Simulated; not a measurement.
Reactions of `NBO[SiH3]`.

Gas-phase electronic energies from the program, PBE0-D4/def2-TZVP geometries. CBS: MP2 limit from def2 TZ/QZ plus the TZ coupled-cluster correction, frozen cores. This one scheme is used for every species. Functionals use def2-TZVPP. B3LYP here is the variant with VWN-RPA as its local correlation; programs differ in this. Elements past krypton have def2 core potentials. For Ga, Mg, Sn outer-core shells are correlated without core-valence functions, which leaves a few kJ/mol of doubt a bond. Scalar relativity is left out up to krypton. Each species was taken in one conformer, which may not be the lowest.

```tsv
reaction	r2SCAN-D4 (kJ/mol)	B3LYP-D4 (kJ/mol)	MP2/CBS(def2) (kJ/mol)
`NBO[SiH3]` + `B[SiH](Cl)[SnH3]` → `B[SiH](Cl)BN` + `[SiH3][O][SnH3]`	133	119	132
`NBO[SiH3]` + `FC([SiH3])Cl` → `NB(Cl)O[SiH3]` + `FC[SiH3]`	-134	-132	-136
`NBO[SiH3]` + `FCOCC(F)F` → `FCOBO[SiH3]` + `NCC(F)F`	-21	-21	-26
`NBO[SiH3]` + `C#CCCF` → `C#C[SiH3]` + `NBOCCF`	110	111	121
`NBO[SiH3]` + `C[S][Mg][OH]` → `C[S][Mg][O][SiH3]` + `NBO`	-33	-31	-33
`NBO[SiH3]` + `C=O` → `O=CBO[SiH3]` + NH₃	125	124	122
`NBO[SiH3]` + `C[O][Ga]([Cl])[Cl]` → `[SiH3]OBCl` + `C[O][Ga]([NH2])[Cl]`	97	98	87
`NBO[SiH3]` + `CCSS` → `CCSS[SiH3]` + `NBO`	28	32	26
`NBO[SiH3]` + CH₃NH₂ → `CNBN` + `O[SiH3]`	24	25	22
```

Task: Give the CCSD(T)/CBS values in the same order. (Estimate.)

Result: Computed: 118, -133, -25, 113, -35, 119, 89, 30, 25 kJ/mol.

Largest T1 diagnostic: 0.015, for `C=O`.

Wall-clock times of runs on species here (4 to 13 atoms): PBE0-D4/def2-TZVPP single point (27 runs), 0.35 to 12 s each on 2 to 4 threads, plus one NVIDIA H100 GPU for one of the runs; PBE0-D4/def2-TZVP vibrational analysis (23 runs), 4 s to 9.5 min each on 2 to 4 threads, plus one NVIDIA H100 GPU for one of the runs. They ran on various AMD EPYC, Arm Neoverse and Intel Xeon processors (where recorded). Some hosts and some GPUs were shared, and the program was a development build.
